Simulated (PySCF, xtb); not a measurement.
In(F)(Cl)2(SH2) (Cl2FH2InS), SMILES S.[F][In]([Cl])[Cl] (of its parts, which are bonded in the computed structure), neutral, multiplicity 1.

Harmonic wavenumbers (cm⁻¹) from xtb 6.7.1 with GFN2-xTB at its own minimum, in rising order: 42, 66, 73, 82, 113, 132, 170, 275, 322, 324, 414, 455, 1106, 2384, 2393.

Task: What does PBE-D3(BJ)/def2-SVP (PySCF) give at its own minimum? (The exact figures need the calculation; the answer reports its results.)

Result: 51, 65, 81, 109, 161, 180, 289, 336, 382, 460, 511, 625, 1154, 2303, 2609. Paired by order, the mean absolute difference is 75 cm⁻¹ and the zero-point energies are 11.9 and 13.3 kcal/mol.
